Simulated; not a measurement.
All-electron atom: Th V in [Xe] 4f14 5d10 6p6 5f2 (not the ground configuration). Calculated with a radial shooting solver on a logarithmic mesh with Libxc functionals: scalar-relativistic Kohn-Sham, r2SCAN, spin-polarised, spherical densities, finite nucleus; open shells are filled with parallel spins first (spin-orbit coupling, left out, can overturn this in heavy ions); meta-GGA in the generalised Kohn-Sham scheme; Fermi nuclear charge, rms radius 5.7848 fm.

Normalised radial functions P(r) = r R(r), r in bohr:

```
   r/bohr * 5p up, o 5d down, + 6p down (the largest magnitude, 1.25, reaches the edge; | marks zero, & curves that meet)
 0.001806                             &
 0.002804                             &*
 0.004354                             &*
 0.006761                             o+*
   0.0105                             o + *
   0.0163                             |o+   *
  0.02531                             | o+    *
   0.0393                             |  +o  *
  0.06102                             &       o
  0.09474                   *     +   |         o
   0.1471                      *   +  |  o
   0.2284                  o          |    +      *
   0.3546                  o          |   +      *
   0.5507         *          +        |            o
    0.855  *                       +  |                         o
    1.328                    *        |              o+
    2.061                            *|  o             +
    3.201                             &    +
     4.97                             &
```

5p up: eigenvalue -226.48 eV, 3 radial nodes at r = 0.0614, 0.176, 0.419 bohr, <r> = 0.787 bohr, 90 % of the charge inside 1.12 bohr. 5d down: eigenvalue -123.73 eV, 2 radial nodes at r = 0.161, 0.443 bohr, <r> = 0.928 bohr, 90 % of the charge inside 1.35 bohr. 6p down: eigenvalue -54.793 eV, 4 radial nodes at r = 0.0612, 0.174, 0.403, 0.926 bohr, <r> = 1.83 bohr, 90 % of the charge inside 2.59 bohr.

Timing: the calculation behind this took 0.37 s (wall time) on one thread (processor not recorded).
